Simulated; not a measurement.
Candidate structures and what became of them. C2H4OSi, drawn as OC1=C[SiH2]1. Multiplicity 1 throughout.

Start A:

```xyz
8

O      1.7103    -1.0029     0.0122
C      0.5335    -0.2670     0.0191
C     -0.1252     0.9912     0.3057
Si    -1.1571    -0.2390    -0.3148
H      2.5738    -0.5803     0.3287
H     -0.0408     2.0084     0.6627
H     -1.4985    -0.0459    -1.7319
H     -1.9959    -0.8645     0.7182
```
Charge 0, spin multiplicity 1.

Method: PBE0/def2-TZVP, restricted.

|  | start | first stationary point | final structure | point group; torsions H5-O1-C2-Si4 (°) | ΔE (kcal/mol) |
|---|---|---|---|---|---|
| A | force-field geometry of the drawing | minimum | same bonds | Cs; 180 | 0.6 |
| B | torsions set: H5-O1-C2-Si4 = 0 deg | minimum | same bonds | Cs; 0 | 0.0 |
| C | torsions set: H5-O1-C2-Si4 = 180 deg | minimum | same bonds | Cs; 180 | 0.6 |
| D | torsions set: H5-O1-C2-Si4 = 60 deg | minimum | same bonds | Cs; 0 | 0.0 |

ΔE is the electronic energy of the final structure above the lowest one found. Bonds are judged by distance (1.2 times the sum of covalent radii, 1.32 for bridging hydrogen, 1.5 where pieces are held stiffly; atoms across a flat four-ring of two O, N, S or halogen bridges, and doubly bridged s-block atoms, are not joined). A few starts can't show that the lowest structure is among them. Ring puckers were sampled by these starts alone.
